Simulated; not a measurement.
`[SiH3][O][Zn][O][SiH3]` + `[OH][Ga]([OH])[SH]` → `[OH][Ga]([SH])[O][SiH3]` + `[OH][Zn][O][SiH3]`  (ligand exchange at the Si–O bond)

Program: an electronic-structure code. Geometries: PBE0-D4/def2-TZVP. ΔE: electronic, gas phase. CBS: MP2 limit from def2 TZ/QZ plus the TZ coupled-cluster correction, frozen cores. Functionals use def2-TZVPP. B3LYP here is the variant with VWN-RPA as its local correlation; programs differ in this. For Ga outer-core shells are correlated without core-valence functions, which leaves a few kJ/mol of doubt a bond. Scalar relativity is left out up to krypton. Each species was taken in one conformer, which may not be the lowest.

| level | ΔE (kJ/mol) | difference from CCSD(T)/CBS |
| --- | --- | --- |
| PBE-D4 | 2.9 | -3.7 |
| r2SCAN-D4 | 5.1 | -1.5 |
| PBE0-D4 | 5.4 | -1.2 |
| B3LYP-D4 | 4.0 | -2.6 |
| ωB97X-V | 6.5 | -0.1 |
| ωB97M-V | 5.8 | -0.8 |
| B2PLYP | 6.7 | 0.1 |
| PBE | 4.8 | -1.8 |
| r2SCAN | 5.7 | -0.9 |
| PBE0 | 7.2 | 0.6 |
| B3LYP | 7.0 | 0.4 |
| HF/def2-TZVPP | 12.5 | 5.9 |
| MP2/def2-TZVPP | 6.1 | -0.5 |
| SCS-MP2/def2-TZVPP | 7.0 | 0.4 |
| CCSD/def2-TZVPP | 7.6 | 1.0 |
| CCSD(T)/def2-TZVPP | 6.5 | -0.1 |
| HF/def2-QZVPP | 12.7 | 6.1 |
| MP2/def2-QZVPP | 6.2 | -0.4 |
| SCS-MP2/def2-QZVPP | 7.1 | 0.5 |
| HF/CBS(def2) | 12.7 | 6.1 |
| MP2/CBS(def2) | 6.2 | -0.4 |
| CCSD/CBS(def2) | 7.6 | 1.0 |
| CCSD(T)/CBS | 6.6 | 0 |

Largest T1 diagnostic among the species: 0.016.

The D4 term adds −3.0 kJ/mol with B3LYP and −1.8 kJ/mol with PBE0; it sums over pairs of atoms, weighted by their polarisabilities, and B3LYP, whose exchange is more repulsive, gets the larger term. In def2-TZVPP, CCSD(T) changes the Hartree–Fock value by −6.1 kJ/mol (the triples alone add −1.1 kJ/mol) and MP2 by −6.4 kJ/mol.

Wall-clock times of runs on species here (7 to 11 atoms): PBE-D4/def2-TZVPP single point (4 runs), 1.6 to 7.5 s each on 2 to 4 threads, plus one NVIDIA H100 GPU for one of the runs; PBE0-D4/def2-TZVP vibrational analysis (3 runs), 68 s to 3 min each on 2 to 4 threads, plus one NVIDIA H100 GPU for one of the runs. They ran on various AMD EPYC and Arm Neoverse processors. The hosts and some GPUs were shared, so the times are rough. The program was a development build.
